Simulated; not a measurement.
CHBNO, SMILES `[C-]#[N+][B-]O` (lower singlet) (charge -1, multiplicity 1). This singlet lies 1.76 eV below the relaxed triplet at the level frozen-core SC-NEVPT2@CASSCF(2e,2o)/aug-cc-pVTZ.

Cartesian coordinates (Å):
```xyz
5

C      1.9294    -0.6144    -0.1317
N      0.9469     0.0154    -0.0166
B     -0.1970     0.9833     0.1529
O     -1.3995     0.2876     0.0715
H     -1.2798    -0.6719    -0.0762
```
Charge -1, spin multiplicity 1.

The restricted HF start is unstable towards unrestricted orbitals.

### Question
Give the natural occupations of the active orbitals, the CASSCF energy and the corrected energy for frozen-core SC-NEVPT2@CASSCF(2e,2o)/aug-cc-pVTZ // B3LYP-D3(BJ)/def2-TZVPD run with an electronic-structure code.

### Answer

- natural occupations = 1.95, 0.05
- CASSCF energy = -192.5269 Ha
- corrected energy = -193.1859 Ha
